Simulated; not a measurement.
Results of a calculation; reference values are marked as such.
Species: Si2+. Configuration: [He] 2s2 2p5 3s2 3d1 (not the ground configuration).

Code: a radial shooting solver on a logarithmic mesh with Libxc functionals. Model: scalar-relativistic Kohn-Sham, exchange-only B88, spin-polarised, spherical densities, finite nucleus; open shells are filled with parallel spins first; Fermi nuclear charge, rms radius 3.1224 fm.

Energy parts (Ry):
total: -568.83042
kinetic: 571.12935
electron-nucleus: -1327.19174
Hartree: 225.06190
exchange: -37.82993

Orbitals (lengths in bohr, moments of r in powers of bohr; r(max) is where P^2 peaks; r(90%) holds 90 % of the orbital's charge):
[
 {"orbital": "1s up", "occ.": "1", "eigenvalue (Ry)": "-135.4509", "r(max)": "0.07261", "r(90%)": "0.199"},
 {"orbital": "1s down", "occ.": "1", "eigenvalue (Ry)": "-135.3241", "r(max)": "0.07258", "r(90%)": "0.199"},
 {"orbital": "2s up", "occ.": "1", "eigenvalue (Ry)": "-13.48765", "r(max)": "0.4467", "r(90%)": "0.864"},
 {"orbital": "2s down", "occ.": "1", "eigenvalue (Ry)": "-13.23087", "r(max)": "0.4479", "r(90%)": "0.868"},
 {"orbital": "2p up", "occ.": "3", "eigenvalue (Ry)": "-10.37585", "r(max)": "0.3764", "r(90%)": "0.851"},
 {"orbital": "2p down", "occ.": "2", "eigenvalue (Ry)": "-10.09283", "r(max)": "0.3782", "r(90%)": "0.858"},
 {"orbital": "3s up", "occ.": "1", "eigenvalue (Ry)": "-2.47269", "r(max)": "1.564", "r(90%)": "2.67"},
 {"orbital": "3s down", "occ.": "1", "eigenvalue (Ry)": "-2.35562", "r(max)": "1.566", "r(90%)": "2.67"},
 {"orbital": "3d up", "occ.": "1", "eigenvalue (Ry)": "-0.97476", "r(max)": "2.044", "r(90%)": "4.04"}
]

The highest occupied level is 3d up at -13.262 eV. Spin moment in Bohr magnetons: 2. The density falls to 0.001 e/bohr^3 at r = 3.81 bohr. The spin density at the nucleus is -0.317 e/bohr^3 (1s -1.113, 2s 0.816, 3s -0.019). Summed over all electrons, <r^2> = 17.52 bohr^2, which gives a Langevin (diamagnetic) susceptibility term of -13.9 x 10^-6 cm^3/mol. The electron density at the nucleus is 1929 e/bohr^3 (large components only).

Empty levels of this run are not shown, since the potential may be unsettled where no density lies.

The run behind this took 0.15 s on one thread (processor not recorded).
